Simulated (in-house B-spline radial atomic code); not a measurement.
## RPA and G0W0 on LC-wPBE: Ts5+

Configuration [Rn] 5f14 6d10 7s2, mean-field start LC-wPBE. Computed with a B-spline radial code for spherical atoms: all electrons, scalar-relativistic (spin-free one-electron X2C), finite nucleus, each spin shell either full or empty, empty states to l = 9 with an (l + 1/2)⁻⁴ tail; G0W0 by contour deformation at full frequency.

The configuration is carried over from the isoelectronic series.

Without the two-electron picture change, the correlation of inner shells comes somewhat too large for so heavy an element.

Command:
```bash
python run_gw.py task.json out
```
Settings (radii: box in bohr, nucleus in fm):
```
Z                        117
electrons                112
configuration            [Rn] 5f14 6d10 7s2
hamiltonian              x2c
method                   lc_wpbe
lmax                     9
rms_radius               6.1289
spin_polarised           False
box_radius               10.43
intervals                66
ion_configuration        [Rn] 5f14 6d10 7s1
```

Time taken, with all properties: 19 s on 1 thread of AMD EPYC 7R13 Processor, with other jobs on the host.

Energies (hartree):

```csv
term,value
mean-field total,-53045.64573
Hartree-Fock functional on these orbitals,-53024.67671
direct second order,-12.496
second-order exchange,2.9868
SOSEX correction,2.8528
```

**Question.** What is the RPA correlation energy, and what remains with SOSEX?

**Answer.** RPA gives -11.149 hartree (-2.71 eV per electron); RPA + SOSEX gives -8.2964, and the second-order doubles -9.5091 hartree (no singles). RPA lacks exchange-type terms and so overcorrelates at short range.

Quasi-particle levels (eV):

| level | occupied | mean field | Σx - vxc | Σc | QP weight | G0W0 |
| --- | --- | --- | --- | --- | --- | --- |
| 7s | yes | -75.77 | -0.35 | ? | ? | ? |
| 6d | yes | -85.43 | -3.04 | -0.71 | 0.964 | -89.18 |
| 7p | no | -44.85 | 1.83 | -1.42 | 0.980 | -44.43 |

G0W0 = mean field + (Σx - vxc) + Σc, with Σc (partial-wave tail included) taken at the quasi-particle energy. Only the outer levels were computed. Levels of low weight are left out.

**Question.** Where does G0W0 put 7s?

**Answer.** At -78.18 eV, with Σc = -2.05 eV and a quasi-particle weight of 0.973.

**Question.** What does it cost to remove one electron (to [Rn] 5f14 6d10 7s1) by differences of total energies, each species on its own start (correlation terms add to the Hartree-Fock functional)?

**Answer.** LC-wPBE 77.16 eV, Hartree-Fock functional 75.64 eV, + RPA 77.92 eV, + RPA + SOSEX 77.50 eV, + second order 78.81 eV.
